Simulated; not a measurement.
`[SiH3]O[SiH](S)Cl` + `[CH3][AlH][SH]` → `[CH3][AlH][S][SiH3]` + `O[SiH](S)Cl`  (ligand exchange at the Si–O bond)

Computed with an electronic-structure code on PBE0-D4/def2-TZVP structures; ΔE is electronic, products minus reactants. CCSD(T)/CBS is the MP2 limit (def2-TZVPP, def2-QZVPP) plus CCSD(T) − MP2 in def2-TZVPP, frozen cores. This one scheme is used for every species. Each species was taken in one conformer, which may not be the lowest.

```csv
species,CCSD(T)/CBS(def2) energy (Eh)
`[SiH3]O[SiH](S)Cl`,-1514.06520
`[CH3][AlH][SH]`,-680.89694
`[CH3][AlH][S][SiH3]`,-971.20037
`O[SiH](S)Cl`,-1223.74620
```

(1) Work out ΔE.

Largest T1 diagnostic among the species: 0.011.

Answers

(1) ΔE = (-971.20037) + (-1223.74620) − (-1514.06520) − (-680.89694) = 0.01557 Eh = +9.8 kcal/mol.

From PBE to PBE0 (25 % exact exchange), in def2-TZVPP and without D4, ΔE moves by +0.9 kcal/mol. In def2-TZVPP, CCSD(T) changes the Hartree–Fock value by −4.5 kcal/mol (the triples alone add −0.9 kcal/mol) and MP2 changes it by −5.3 kcal/mol.

Wall-clock times of runs on species here: PBE0-D4/def2-TZVP vibrational analysis (2 runs), 1.8 to 2.4 min each. They ran on 2 threads of Arm Neoverse V1 (where recorded). Some shared hosts; development build.
